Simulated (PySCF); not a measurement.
C₆H₆O, SMILES C#CC1=C(C)CO1.

The structure is a stationary point at r2SCAN-D4/def2-SVP. The structure was generated by enumeration, and PubChem lists no compound with its InChIKey, so it may never have been made.

Calculation: PBE/def2-TZVP in PySCF.

Symmetry labels are those of the subgroup Cs that the program uses (full group Cs).

Computed valence orbital energies around the gap with their symmetry:
| orbital | symmetry | energy (eV) |
|---|---|---|
| HOMO−7 | A' | -10.23 |
| HOMO−6 | A" | -10.08 |
| HOMO−5 | A' | -8.78 |
| HOMO−4 | A" | -8.62 |
| HOMO−3 | A' | -8.15 |
| HOMO−2 | A' | -7.11 |
| HOMO−1 | A" | -6.96 |
| HOMO | A" | -5.13 |
| LUMO | A" | -1.67 |
| LUMO+1 | A' | -0.89 |
| LUMO+2 | A' | 0.53 |
| LUMO+3 | A' | 1.23 |
